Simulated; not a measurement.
Input (PBE0/def2-QZVPP):
A basis named .json is the Basis Set Exchange file of that set.

Input:
```yaml
crystal:
  periodic: [false, false, false]
  atoms:
    - {symbol: Y, position_ang: [0.81365442, -0.01054035, -0.00182039]}
    - {symbol: I, position_ang: [-0.27710271, 2.00525149, -1.63780038]}
    - {symbol: I, position_ang: [-0.32162412, -1.99749539, 1.63913991]}
basis:
  gaussian:
    orbitals: def2-QZVPP.json
hamiltonian:
  xc: {name: PBE0}
magnetization: {spin_polarized: true, initial_magnetization: 1}
```

End of the output:

```
integrals: 0.17 GiB planned
1300 factors; their error is unknown
mean field: 1.99 GiB planned
mean field evaluation 1: about -17247.9423 eV, gradient 1.1e1 eV
mean field evaluation 2: about -17247.7445 eV, gradient 1.4e1 eV
mean field evaluation 4: about -17248.8123 eV, gradient 1.8e0 eV
mean field evaluation 8: about -17248.9202 eV, gradient 1.9e-1 eV
mean field evaluation 16: about -17248.9208 eV, gradient 6.4e-4 eV
mean field evaluation 32: about -17248.6099 eV, gradient 3.4e0 eV
mean field -17248.92084934 eV, -633.8861494748 hartree, gradient 1.3e-5 eV, S^2 0.751618; 4 other end points of the search recorded, 0 dependent functions left out
reference -17248.92088195 eV, -633.8861506730 hartree; 31, 30 occupied and 214, 215 virtual orbitals, 1300 factors
Total energy: -17248.92088195 eV, -633.8861506730 hartree
```

The spin state was set by rule; other spins were not relaxed.
